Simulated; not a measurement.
Reactions of C$_{2}$H$_{6}$BFS, SMILES `CBC(F)S`.

Program: an electronic-structure code. Geometries: PBE0-D4/def2-TZVP. ΔE: electronic, gas phase. CBS: MP2 limit from def2 TZ/QZ plus the TZ coupled-cluster correction, frozen cores. This one scheme is used for every species. def2 core potentials past Kr. For Sb, Se outer-core shells are correlated without core-valence functions, which leaves a few kJ/mol of doubt a bond. Scalar relativity is left out up to krypton. One conformer a species, not always the lowest. Close contacts that the SMILES don't draw, and that count in the energies: S···B 2.17 Å in `CBC(F)S`; S···B 2.15 Å in `BCC(F)S`; S···B 2.15 Å in `CBCS`.

```json
{"reaction": "`CBC(F)S` → `BCSCF`", "HF/CBS(def2) (kJ/mol)": "27", "MP2/CBS(def2) (kJ/mol)": "63", "CCSD(T)/CBS(def2) (kJ/mol)": "61"}
{"reaction": "`CBC(F)S` + `F[SiH2]NC[SiH3]` → `CBNC[SiH3]` + `F[SiH2]C(F)S`", "HF/CBS(def2) (kJ/mol)": "-71", "MP2/CBS(def2) (kJ/mol)": "-47", "CCSD(T)/CBS(def2) (kJ/mol)": "-52"}
{"reaction": "`CBC(F)S` + CH₃NH₂ → `CBC` + `NC(F)S`", "HF/CBS(def2) (kJ/mol)": "-60", "MP2/CBS(def2) (kJ/mol)": "-29", "CCSD(T)/CBS(def2) (kJ/mol)": "-31"}
{"reaction": "`CBC(F)S` → `BCC(F)S`", "HF/CBS(def2) (kJ/mol)": "51", "MP2/CBS(def2) (kJ/mol)": "36", "CCSD(T)/CBS(def2) (kJ/mol)": "38"}
{"reaction": "`CBC(F)S` + `S[CH2][SbH2]` → `CB[CH2][SbH2]` + `FC(S)S`", "HF/CBS(def2) (kJ/mol)": "-36", "MP2/CBS(def2) (kJ/mol)": "-27", "CCSD(T)/CBS(def2) (kJ/mol)": "-28"}
{"reaction": "`CBC(F)S` + `NC[SiH3]` → `CBNC[SiH3]` + `FCS`", "HF/CBS(def2) (kJ/mol)": "-163", "MP2/CBS(def2) (kJ/mol)": "-133", "CCSD(T)/CBS(def2) (kJ/mol)": "-135"}
{"reaction": "`CBC(F)S` + `OC=[Se]` → `CBOC=[Se]` + `FCS`", "HF/CBS(def2) (kJ/mol)": "-149", "MP2/CBS(def2) (kJ/mol)": "-109", "CCSD(T)/CBS(def2) (kJ/mol)": "-113"}
{"reaction": "`CBC(F)S` → `CBSCF`", "HF/CBS(def2) (kJ/mol)": "-108", "MP2/CBS(def2) (kJ/mol)": "-83", "CCSD(T)/CBS(def2) (kJ/mol)": "-84"}
{"reaction": "`CBC(F)S` + H₂O → `OBC(F)S` + CH₄", "HF/CBS(def2) (kJ/mol)": "-172", "MP2/CBS(def2) (kJ/mol)": "-131", "CCSD(T)/CBS(def2) (kJ/mol)": "-136"}
{"reaction": "`CBC(F)S` + H₂ → `CBCS` + H–F", "HF/CBS(def2) (kJ/mol)": "-116", "MP2/CBS(def2) (kJ/mol)": "-125", "CCSD(T)/CBS(def2) (kJ/mol)": "-117"}
```

Largest T1 diagnostic: 0.017, for `CBOC=[Se]`.

Wall times of runs on species here (2 to 15 atoms): PBE0-D4/def2-TZVP relaxation (23 runs), 0.15 to 47 s each on 2 to 4 threads; PBE0-D4/def2-TZVP vibrational analysis (14 runs), 0.15 s to 3.7 min each on 2 threads. They ran on various Arm Neoverse and Intel Xeon processors (where recorded). Some hosts were shared with other jobs. The program was a development build.
